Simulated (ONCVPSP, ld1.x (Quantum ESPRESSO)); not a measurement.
## Hardness and transferability of assorted potentials

Generated with ld1.x 7.5 (TM, RRKJ, ultrasoft, PAW), atompaw 4.2 or ONCVPSP 4.0.1. The cutoff is in Ry: for ld1.x and atompaw files where the sum of valence levels is converged to 10 mRy in a Bessel basis, for ONCV files where the hardest occupied wave has 1 mHa per electron of residual kinetic energy. The error is the largest all-electron minus pseudo excitation energy over each file’s own test configurations (ionisations up to +4, promotions, holes and added fractions of an electron), all of which were solved. The labels leave out finer settings (local radius, basis sizes, second energies), which also bear on the numbers. Spin-polarised tests are not counted. The rows are a selection from randomly drawn settings: files with unsolved tests, undetermined cutoffs or missed reference levels are left out.

A true bound ghost makes a file unfit for plane-wave use even where its test errors are small: the radial tests pick states by their node count and pass the ghost by.

| element | potential | cutoff (Ry) | largest error (meV) | bound ghosts |
| --- | --- | --- | --- | --- |
| B | TM, PBEsol, non-relativistic, rc 1.50/2.70/2.35 (spd), local s, core correction yes, reference 2s2 2p1 | 18 | +188 | none |
| F | ONCV, LDA (Perdew-Wang 92), scalar-relativistic, rc 0.80/1.55/1.25 (spd), local s, core correction yes, reference 2s2 2p4.5, qcut 6.5/9.3/6.6, projectors 0/2/2 | 772 | +216 | none |
| F | ONCV, PBE, scalar-relativistic, rc 0.70/1.50 (sp), local smoothed, core correction yes, reference 2s1.5 2p5.5, qcut 10/7.5, projectors 2/1 | 103 | +2351 | none |
| V | ONCV, LDA (Perdew-Zunger), scalar-relativistic, rc 1.75/1.65/1.50 (spd), local smoothed, core correction yes, reference 3s2 3p6 3d3 4s2, qcut 5.6/9.3/9.8, projectors 2/2/3 | 76 | +17 | none |
| Fe | ONCV, Wu-Cohen, fully relativistic, rc 1.15/1.20/1.35 (spd), local smoothed, core correction yes, reference 3s2 3p6 3d6 4s2, qcut 12.4/12.9/13.7, projectors 3/1/1 | 124 | +40 | none |
| Br | TM, PBE, scalar-relativistic, rc 1.40/1.55/1.25 (spd), local smoothed, core correction yes, reference 4s2 4p5 | 45 | +19 | d, s |
| Mo | ONCV, LDA (Perdew-Wang 92), scalar-relativistic, rc 2.10/1.90/2.20 (spd), local smoothed, core correction yes, reference 4s2 4p6 4d5 5s0.75, qcut 6.1/6.9/7.6, projectors 2/1/1 | 35 | +16 | none |
| Np | ONCV, PBE, scalar-relativistic, rc 2.95/3.45/4.00/1.70 (spdf), local smoothed, core correction yes, reference 5f4 6p6 6d1 7s1 7p1, qcut 1.1/4.3/4.4/11.9, projectors 2/2/2/2 | 91 | +24 | s |

Q: Fill in the row for Bi: ONCV, LDA (Perdew-Zunger), fully relativistic, rc 1.05/1.60/1.25 (spd), local smoothed, core correction yes, reference 5s2 5p6 5d10 6s2 6p3, qcut 9/7.4/7.5, projectors 2/3/1.

A: cutoff 77 Ry, largest error +2.8 meV, bound ghosts: none.

Run times: 9 timed runs behind this took 1.3 to 14 s of wall time each (median 3.5 s), on one thread (processor not recorded).
